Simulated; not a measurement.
The protactinium ion Pa57+, configuration [Ar] 3d10 4s2 4p4 (the NIST ground configuration). Method: scalar-relativistic Kohn-Sham, r2SCAN, spin-polarised, spherical densities, finite nucleus; open shells are filled with parallel spins first (spin-orbit coupling, left out, can overturn this in heavy ions); meta-GGA in the generalised Kohn-Sham scheme; Fermi nuclear charge, rms radius 5.6995 fm; computed with a radial shooting solver on a logarithmic mesh with Libxc functionals.

Unscreened Slater integrals over Kohn-Sham orbitals (hartree). They are taken over the spin-up orbitals. Empty in this configuration: 4d.

integral     value
F0(4p,4p)   2.9219
F2(4p,4p)   1.5130
F0(4p,4s)   2.9777
G1(4p,4s)   1.9936
F0(4p,3d)   3.6893
F2(4p,3d)   1.0892
G1(4p,3d)  0.35116
G3(4p,3d)  0.35835
F0(4p,4d)   2.9371
F2(4p,4d)   1.4949
G1(4p,4d)   1.8408
G3(4p,4d)   1.1867
F0(4s,4s)   3.0402
F0(4s,3d)   3.7923
G2(4s,3d)  0.37414
F0(4s,4d)   2.9963
G2(4s,4d)   1.4865
F0(3d,3d)   6.6194
F2(3d,3d)   3.3976
F4(3d,3d)   2.1921
F0(3d,4d)   3.7711
F2(3d,4d)   1.1626
F4(3d,4d)  0.59328
G0(3d,4d)  0.36513
G2(3d,4d)  0.47498
G4(3d,4d)  0.37736
F0(4d,4d)   2.9634
F2(4d,4d)   1.5040
F4(4d,4d)   1.0278

Derived for the open shells (J is the average intra-shell exchange parameter used in DFT+U). 4p: J = F2/5 = 0.3026 hartree.

Run time: the calculation behind this needed 0.21 s of wall time on one thread (processor not recorded).
